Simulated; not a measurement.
The numbers below are computed, except where a source is named.
Task: Code: a radial shooting solver on a logarithmic mesh with Libxc functionals. Model: scalar-relativistic Kohn-Sham, r2SCAN, spin-polarised, spherical densities, finite nucleus; open shells are filled with parallel spins first (spin-orbit coupling, left out, can overturn this in heavy ions); meta-GGA in the generalised Kohn-Sham scheme; Fermi nuclear charge, rms radius of each element as measured or else 0.836 A^(1/3) + 0.57 fm. Each species is in its NIST ground configuration. Rank Fe, Os, Ru, Hs by radius at which the density is 0.001 e/bohr^3 (bohr), largest first.

Result: Os 4.61, Hs 4.61, Fe 4.49, Ru 4.46.

Run times: 8 timed runs behind this took 0.14 to 0.32 s of wall time each (median 0.21 s), on one thread (processor not recorded).
